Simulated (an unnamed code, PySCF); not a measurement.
C3H8FInO2 (SMILES CC[O][In]([F])[O]C), singlet, geometry from GFN2-xTB (such geometries of metal compounds can be far from the true shape) (all electrons, no relativity), with bond 12-9 at 2.4 times its length. Base run: CASSCF(2,3)/STO-3G (PySCF).

Input for PySCF:
```python
from pyscf import gto, scf, mcscf
import numpy

mol = gto.Mole()
mol.atom = '''
    In    0.021461   -0.243267    0.135152
    F     1.557608    0.790660    0.917070
    O     0.444306   -2.207851   -0.143733
    C     1.607286   -2.739486    0.421612
    H     1.539571   -2.823139    1.512059
    H     1.705442   -3.743798   -0.004719
    H     2.504450   -2.167856    0.160522
    O    -1.710833    0.776725   -0.161507
    C    -1.618343    2.154749   -0.323263
    C    -0.818102    2.566293   -1.550249
    H    -2.663029    2.481632   -0.431934
    H    -0.631344    3.325860    1.825328
    H    -1.212990    2.073710   -2.437549
    H    -0.852301    3.644593   -1.686509
    H     0.223042    2.255950   -1.406625
'''
mol.basis = 'sto-3g'
mol.charge = 0
mol.spin = 0
mol.verbose = 4
mol.build()

mf = scf.RHF(mol)
mf.kernel()
mc = mcscf.CASSCF(mf, 3, 2)
mc.fix_spin_(ss=0.0)
mc.kernel()
occ = numpy.linalg.eigvalsh(mc.fcisolver.make_rdm1(mc.ci, mc.ncas, mc.nelecas))[::-1]
ss = mc.fcisolver.spin_square(mc.ci, mc.ncas, mc.nelecas)[0]
print('natural occupations', occ.round(4), ' <S^2>', round(ss, 4))
```

Programs used: unnamed code, PySCF; a row that names a program was run with it.

Each row names what was changed in the base input (with any setting that the change needs).

```
change                                                ΔE vs base (mEh)                           natural occupations  <S^2> of the state
----------------------------------------------------  ----------------  --------------------------------------------  ------------------
base                                                             0.000                                1.29 0.71 0.00                0.00
state_average = 2 states                                        26.101                                             -                   -
active space = 4 electrons, 5 orbitals                         -17.376                      1.96 1.29 0.71 0.04 0.00                0.00
code = unnamed; correction = SC-NEVPT2, all electrons            -272.9                                             -                   -
orbitals = fixed (CASCI)                                           [?]                                1.32 0.68 0.00                0.00
active space = 6 electrons, 6 orbitals                         -44.852                 1.97 1.96 1.29 0.71 0.04 0.03                0.00
active space = 8 electrons, 9 orbitals                         -68.846  1.97 1.97 1.94 1.29 0.71 0.06 0.03 0.03 0.00                0.00
orbitals = fixed (CASCI); correction = SC-NEVPT2                   [?]                                1.32 0.68 0.00                0.00
code = unnamed                                                    0.020                                             -                   -
correction = SC-NEVPT2                                          -275.2                                1.29 0.71 0.00                0.00
active space = 6 electrons, 8 orbitals                             [?]                                           [?]                0.00
```

Problem. Some entries are withheld; supply them.

Solution. 
- orbitals = fixed (CASCI), ΔE vs base (mEh): 17.724
- orbitals = fixed (CASCI); correction = SC-NEVPT2, ΔE vs base (mEh): -279.7
- active space = 6 electrons, 8 orbitals, ΔE vs base (mEh): -46.266
- active space = 6 electrons, 8 orbitals, natural occupations: 1.97 1.96 1.29 0.71 0.04 0.03 0.00 0.00

Active orbitals are taken around the Fermi level unless the row says otherwise; CASSCF can end in different local minima, and two programs can end on different orbitals. State-averaged rows give the lowest state.

The unnamed code warned in this series: the state or the total is in doubt.
